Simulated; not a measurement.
Ti IV, configuration [Ar] 3d1.

Calculated with a radial shooting solver on a logarithmic mesh with Libxc functionals: non-relativistic Kohn-Sham, LDA (Slater exchange, Perdew-Wang correlation), spin-polarised, spherical densities, point nucleus; open shells are filled with parallel spins first.

Energy parts (hartree):
| part | energy |
|---|---|
| total | -845.49574 |
| kinetic | 844.34388 |
| electron-nucleus | -1981.50679 |
| Hartree | 330.62871 |
| exchange-correlation | -38.96154 |

Orbitals (lengths in bohr, moments of r in powers of bohr):
orbital	occ.	eigenvalue (hartree)	<r^4>	<r^2>
1s up	1	-178.5107	0.0001126	0.006634
1s down	1	-178.5108	0.0001126	0.006634
2s up	1	-20.71745	0.02864	0.1276
2s down	1	-20.70231	0.02857	0.1275
2p up	3	-17.54149	0.02257	0.1047
2p down	3	-17.52977	0.02249	0.1046
3s up	1	-3.46834	2.116	1.152
3s down	1	-3.42932	2.126	1.154
3p up	3	-2.62077	2.916	1.312
3p down	3	-2.58251	2.942	1.316
3d up	1	-1.30769	7.659	1.922
3d down	0	-1.27120	7.967	1.953
4s up	0	-0.96894	84.29	7.586
4s down	0	-0.95005	87.90	7.738
4p up	0	-0.76568	139.9	9.699
4p down	0	-0.75038	147.5	9.952

The highest occupied level is 3d up at -35.584 eV. Virial ratio -V/T = 2.00136. The electron density at the nucleus is 7099 e/bohr^3. Summed over all electrons, <r^2> = 13.01 bohr^2, which gives a Langevin (diamagnetic) susceptibility term of -10.3 x 10^-6 cm^3/mol. The spin density at the nucleus is -0.1932 e/bohr^3 (1s -0.0065, 2s -0.2986, 3s 0.1119), a Fermi contact field of -10.1 T. For comparison, the ionisation energy in NIST's Atomic Spectra Database is 43.267 eV (measured). In exact Kohn-Sham theory the highest level is minus the ionisation energy, but local and semilocal functionals leave it too shallow, through self-interaction and a potential that decays too fast; potentials with the right tail come closer.

Run time: the calculation behind this needed 0.11 s of wall time on one thread (processor not recorded).
